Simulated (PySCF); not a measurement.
Job file and geometry (Å, from GFN2-xTB) of an NMR shielding run on `CCO[Si@@H](OC)[O][GeH3]`, C3H12GeO3Si, GIAO PBE0/pcSseg-1 NMR shielding, non-relativistic, gas phase in PySCF; density fitting, a coarse starting grid and PySCF grid level 2 are the driver's defaults:

```
$ OMP_NUM_THREADS=1 python probes_run.py task.json out

{"job": {"kind": "nmr", "xc": "PBE0", "basis": "pcSseg-1"}, "charge": 0, "multiplicity": 1}
C     -3.108899    -1.028345    -0.218007
C     -2.153106    -0.553808     0.866147
O     -1.310585     0.462561     0.406047
Si    -0.000241     0.269249    -0.501371
O      0.515503     1.795372    -0.572044
C      1.769181     2.183635    -1.023262
O      1.070781    -0.765068     0.161430
Ge     2.566830    -0.938147     1.005914
H     -3.807905    -1.752424     0.191501
H     -3.661005    -0.180519    -0.613875
H     -2.549576    -1.485497    -1.028720
H     -2.717246    -0.136025     1.707011
H     -1.551690    -1.395662     1.229262
H     -0.219935    -0.331164    -1.813675
H      1.957940     3.202482    -0.682976
H      1.812303     2.154581    -2.115426
H      2.552165     1.520012    -0.629310
H      2.460984    -2.298371     1.624580
H      3.664651    -0.868040    -0.020925
H      2.704704     0.155856     2.024663
```

Question: Write the output of this run.

Answer: 
```
coarse grid: 74576 points
cycle   1  E = -2712.5178468682  dE =  4.232e-01  |g| = 1.422e+00  |ddm| = 4.014e+00
cycle   2  E = -2712.1256735087  dE =  3.922e-01  |g| = 2.007e+00  |ddm| = 2.293e+00
cycle   3  E = -2712.7766046561  dE = -6.509e-01  |g| = 2.411e-01  |ddm| = 1.653e+00
cycle   4  E = -2712.7855043684  dE = -8.900e-03  |g| = 9.100e-02  |ddm| = 1.986e-01
cycle   5  E = -2712.7865463066  dE = -1.042e-03  |g| = 2.804e-02  |ddm| = 6.783e-02
cycle   6  E = -2712.7866763181  dE = -1.300e-04  |g| = 6.528e-03  |ddm| = 2.123e-02
cycle   7  E = -2712.7866823789  dE = -6.061e-06  |g| = 9.671e-04  |ddm| = 4.288e-03
final grid: 156680 points
cycle   8  E = -2712.7866272791  dE = -1.070e-07  |g| = 9.888e-04  |ddm| = 2.273e-03
cycle   9  E = -2712.7866271843  dE =  9.483e-08  |g| = 1.280e-03  |ddm| = 1.572e-03
cycle  10  E = -2712.7866274419  dE = -2.576e-07  |g| = 1.697e-04  |ddm| = 8.555e-04
cycle  11  E = -2712.7866274473  dE = -5.465e-09  |g| = 2.430e-05  |ddm| = 1.551e-04
cycle  12  E = -2712.7866274474  dE = -5.548e-11  |g| = 5.453e-06  |ddm| = 1.634e-05
converged SCF energy = -2712.7866274474

GIAO shielding tensors (ppm)
atom      isotropic    diamagn.    paramagn.     s11        s22        s33       span
  0 C      166.491     249.177     -82.687    148.334    166.217    184.920     36.586
  1 C      126.100     243.420    -117.320     94.678    115.146    168.477     73.799
  2 O      264.923     400.978    -136.056    212.914    286.894    294.960     82.046
  3 Si     414.649     885.974    -471.325    392.022    409.578    442.349     50.327
  4 O      307.583     401.135     -93.553    236.997    324.396    361.355    124.358
  5 C      136.055     243.568    -107.514    110.895    114.956    182.313     71.418
  6 O      310.570     408.617     -98.047    261.618    324.607    345.487     83.869
  7 Ge    1418.877    2756.424   -1337.547   1299.738   1329.263   1627.630    327.892
  8 H       30.828      27.472       3.356     26.901     27.530     38.055     11.154
  9 H       30.301      29.348       0.953     26.813     28.436     35.653      8.840
 10 H       30.398      31.512      -1.114     26.101     30.659     34.434      8.333
 11 H       27.720      29.752      -2.031     22.234     27.333     33.594     11.360
 12 H       27.560      32.292      -4.731     22.012     28.811     31.859      9.847
 13 H       27.169      33.840      -6.671     23.637     25.106     32.766      9.129
 14 H       27.752      28.168      -0.416     23.529     25.231     34.496     10.967
 15 H       27.918      28.710      -0.791     23.630     25.361     34.764     11.134
 16 H       27.896      30.696      -2.801     21.734     29.200     32.754     11.021
 17 H       26.626      28.873      -2.247     19.315     22.597     37.965     18.650
 18 H       26.478      28.723      -2.245     19.601     22.729     37.105     17.503
 19 H       26.422      29.503      -3.081     19.471     22.963     36.832     17.361
```

Relativistic effects, spin–orbit coupling among them, are left out; they matter for Ge and for the light atoms bonded to it.

Size and cost of the density-fitted run: 227 basis functions, 59 s wall time on 1 thread of an Arm Neoverse V1, shared host; peak memory 1 GiB.
